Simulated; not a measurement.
Values are calculated unless marked as measured or tabulated.
Coulomb parameter of the 5f shell of the neptunium ion Np+ in the model configuration [Rn] 5f3 6d1 7s1 7p1, as a second difference U = [E(n + 0.25) + E(n - 0.25) - 2 E(n)] / (0.25)^2 with all orbitals relaxed. "Bare": the charge of the atom changes with n. "Screened": the 7p shell takes up the change at fixed total charge, which measures U(5f,5f) + U(7p,7p) - 2 U(5f,7p). Level of theory: Dirac Kohn-Sham, LDA (Slater exchange, Perdew-Wang correlation), spin-unpolarised, spherical densities, finite nucleus; open shells are shared between the two j in proportion to 2j + 1; Fermi nuclear charge, rms radius 5.7436 fm (a radial shooting solver on a logarithmic mesh with Libxc functionals).

case	configuration	E - E(n) (eV)
start	[Rn] 5f3 6d1 7s1 7p1	0.000
bare +0.25	[Rn] 5f3.25 6d1 7s1 7p1	-3.770
bare -0.25	[Rn] 5f2.75 6d1 7s1 7p1	4.523
screened +0.25	[Rn] 5f3.25 6d1 7s1 7p0.75	-2.241
screened -0.25	[Rn] 5f2.75 6d1 7s1 7p1.25	2.561

U(bare) = 12.050 eV, U(screened by 7p) = 5.122 eV.

Time and hardware: 5 timed runs behind this took 0.18 s of wall time each, on one thread (processor not recorded).
